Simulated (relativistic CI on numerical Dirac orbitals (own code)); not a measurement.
**Line list: Electric-dipole lines, Fm52+**

Method of calculation: Dirac-Coulomb-Breit CI, orbitals from a KLI potential per configuration, model QED (radiative potential, 1s self-energy scaled to tabulated hydrogen-like ionisation energies), unscaled Slater integrals (own radial code, finite nucleus).

Configurations in the expansion (outside the closed core [Ar] 3d10): 4s2 4p6 4d10 4f2, 4s2 4p6 4d9 4f3, 4s2 4p5 4d10 4f3, 4s2 4p6 4d10 4f 5s, 4s2 4p6 4d10 4f 5p, 4s 4p6 4d10 4f3, 4s2 4p6 4d10 5s2, 4s2 4p6 4d9 4f2 5s, 4s2 4p6 4d10 4f 5d, 4s2 4p6 4d10 5s 5p, 4s2 4p6 4d9 4f2 5p, 4s2 4p6 4d10 4f 5f, 4s2 4p6 4d10 4f 5g, 4s2 4p6 4d10 5p 5d, 4s2 4p6 4d10 4f 6s, 4s2 4p5 4d10 4f2 5s, 4s2 4p6 4d10 4f 6p, 4s2 4p6 4d10 4f 6d, 4s2 4p6 4d10 4f 6f, 4s 4p6 4d10 4f 5s2, 4s2 4p6 4d10 4f 7s, 4s 4p6 4d10 4f2 5s, 4s2 4p6 4d10 4f 7p, 4s 4p6 4d10 4f 5p2, 4s2 4p6 4d10 5p2, 4s2 4p6 4d9 5s 5p2, 4s2 4p6 4d10 5s 5d, 4s2 4p6 4d9 5s2 5d, 4p6 4d10 4f4, 4p6 4d9 4f5, 4p5 4d10 4f5, 4p6 4d9 4f4 5s, 4s2 4p6 4d10 5d2, 4s2 4p6 4d9 5s 5d2, 4p6 4d10 4f2 5s2, 4p6 4d9 4f3 5s2, 4p5 4d10 4f3 5s2, 4p6 4d10 4f 5s2 5p. Double excitations out of closed p, d and f shells are left out; levels of such configurations are missing from the list, as are those of other unlisted configurations, and high levels can miss mixing partners. These lack a partner that the ground configuration has and come out too high: 4s2 4p6 4d9 4f2 5p, 4s2 4p5 4d10 4f2 5s.

```tsv
λ vac (Å)	Lower	Upper	A (s⁻¹)	E lower (eV)	E upper (eV)
25.475	4s2 4p6 4d10 4f2 3F_2 [2]	4s2 4p6 4d9 4f3 3D°_1 [352]	5.92e+12	5.385	492.084
25.748	4s2 4p6 4d10 4f2 3F_3 [6]	4s2 4p6 4d9 4f3 3D°_2 [382]	6.75e+12	26.708	508.246
25.879	4s2 4p6 4d10 4f2 3H_4 [1]	4s2 4p6 4d9 4f3 3G°_3 [323]	1.08e+13	0.000	479.096
25.883	4s2 4p6 4d10 4f2 1G_4 [5]	4s2 4p6 4d9 4f3 3D°_3 [375]	1.01e+13	26.296	505.317
25.950	4s2 4p6 4d10 4f2 3H_5 [4]	4s2 4p6 4d9 4f3 3G°_4 [369]	7.06e+12	23.562	501.347
26.032	4s2 4p6 4d10 4f2 3H_5 [4]	4s2 4p6 4d9 4f3 3G°_4 [368]	3.12e+12	23.562	499.829
26.043	4s2 4p6 4d10 4f2 3F_4 [11]	4s2 4p6 4d9 4f3 3D°_3 [397]	8.58e+12	51.239	527.312
26.049	4s2 4p6 4d10 4f2 1I_6 [7]	4s2 4p6 4d9 4f3 1H°_5 [383]	1.15e+13	33.028	508.992
26.064	4s2 4p6 4d10 4f2 3H_6 [10]	4s2 4p6 4d9 4f3 3G°_5 [396]	1.24e+13	50.906	526.590
26.199	4s2 4p6 4d10 4f2 1I_6 [7]	4s2 4p6 4d9 4f3 1I°_6 [378]	1.19e+13	33.028	506.265
26.199	4s2 4p6 4d10 4f2 3H_5 [4]	4s2 4p6 4d9 4f3 3H°_5 [362]	1.70e+12	23.562	496.796
26.293	4s2 4p6 4d10 4f2 3H_5 [4]	4s2 4p6 4d9 4f3 3H°_5 [359]	7.23e+12	23.562	495.117
26.354	4s2 4p6 4d10 4f2 3P_1 [9]	4s2 4p6 4d9 4f3 3D°_2 [382]	5.65e+12	37.788	508.246
26.362	4s2 4p6 4d10 4f2 3H_4 [1]	4s2 4p6 4d9 4f3 3H°_4 [300]	3.00e+12	0.000	470.320
26.369	4s2 4p6 4d10 4f2 3H_6 [10]	4s2 4p6 4d9 4f3 3H°_6 [391]	1.17e+13	50.906	521.095
26.504	4s2 4p6 4d10 4f2 3H_4 [1]	4s2 4p6 4d9 4f3 3H°_4 [294]	7.75e+12	0.000	467.788
26.522	4s2 4p6 4d10 4f2 1G_4 [5]	4s2 4p6 4d9 4f3 3F°_4 [356]	4.72e+12	26.296	493.766
26.548	4s2 4p6 4d10 4f2 3F_4 [11]	4s2 4p6 4d9 4f3 3F°_4 [388]	9.66e+12	51.239	518.263
26.604	4s2 4p6 4d10 4f2 1D_2 [12]	4s2 4p6 4d9 4f3 1D°_2 [395]	8.54e+12	59.322	525.363
26.890	4s2 4p6 4d10 4f2 3F_4 [11]	4s2 4p6 4d9 4f3 3G°_5 [385]	7.29e+12	51.239	512.312
27.113	4s2 4p6 4d10 4f2 3H_6 [10]	4s2 4p6 4d9 4f3 3I°_7 [381]	5.99e+12	50.906	508.193
27.160	4s2 4p6 4d10 4f2 3F_3 [6]	4s2 4p6 4d9 4f3 3F°_3 [332]	4.25e+12	26.708	483.200
27.342	4s2 4p6 4d10 4f2 3F_2 [2]	4s2 4p6 4d9 4f3 3G°_3 [277]	2.18e+12	5.385	458.836
27.343	4s2 4p6 4d10 4f2 3F_2 [2]	4s2 4p6 4d9 4f3 3F°_2 [276]	6.80e+12	5.385	458.823
27.476	4s2 4p6 4d10 4f2 1G_4 [5]	4s2 4p6 4d9 4f3 3H°_5 [319]	2.29e+12	26.296	477.546
27.501	4s2 4p6 4d10 4f2 3F_2 [2]	4s2 4p6 4d9 4f3 3G°_3 [270]	2.01e+12	5.385	456.218
27.663	4s2 4p6 4d10 4f2 3H_5 [4]	4s2 4p6 4d9 4f3 3I°_6 [306]	2.95e+12	23.562	471.761
27.677	4s2 4p6 4d10 4f2 1I_6 [7]	4s2 4p6 4d9 4f3 1K°_7 [327]	2.57e+12	33.028	480.996
28.657	4s2 4p6 4d10 4f2 3H_4 [1]	4s2 4p6 4d9 4f3 3I°_5 [231]	3.93e+12	0.000	432.655
31.537	4s2 4p6 4d10 4f2 3H_4 [1]	4s2 4p6 4d9 4f3 3I°_5 [135]	1.75e+12	0.000	393.137
```

Terms are leading LS components. Brackets give the number of a level in order of energy, since labels repeat. The list gives strong lines, with weight on those to low levels, without lines whose two gauges differ by over a factor of 2.5, among the lowest 400 of 7984 levels, so that lines to higher ones, which can be the strongest, are missing. Levels whose partners in the same complex of configurations lie outside the list can be far off, and so can their lines. Rates are taken at the computed energies, electric ones in the length gauge.

At this charge energies of transitions that change n are usually good to better than 1 %, and those within a shell (Δn = 0) to a few per cent.

LS names give the leading component of a level, which can be under half, so a name can repeat, a term be missing and a line seem to break the LS rules.

Run time: the calculation behind this needed 22 s of wall time on one thread of Intel Xeon Platinum 8259CL (Skylake/Cascade Lake). The host was shared, so the time is rough.
